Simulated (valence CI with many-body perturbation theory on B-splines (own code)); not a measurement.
## Which ion has this spectrum?

A relativistic CI+MBPT calculation for an atom or ion with 83 electrons gives these levels (cm⁻¹):

| J | Parity | E | g |
| --- | --- | --- | --- |
| 5/2 | odd | 0.0 | 0.72 |
| 7/2 | even | 12927 | 0.59 |
| 9/2 | even | 26530 | 0.93 |
| 3/2 | even | 38054 | 0.58 |
| 5/2 | even | 42889 | 1.16 |
| 7/2 | odd | 50509 | 0.96 |
| 5/2 | odd | 55765 | 0.92 |
| 3/2 | odd | 58891 | 0.85 |
| 1/2 | odd | 65418 | -0.14 |
| 9/2 | odd | 66930 | 0.82 |
| 11/2 | even | 71183 | 1.04 |
| 9/2 | odd | 71585 | 1.00 |
| 15/2 | odd | 72211 | 0.99 |
| 9/2 | even | 73061 | 0.93 |

The energies are calculated, and their last digits are not significant.

**Question.** Which is it?
A. Mt26+
B. Cn29+
C. Mc32+
D. Ds27+

**Answer.** B. Cn29+, ground level (5f5/2^5) J=5/2.

Time and hardware: the run behind this took 22 min (wall time) on one thread of Intel Xeon at 2.3 GHz. The host was shared, so the time is rough.
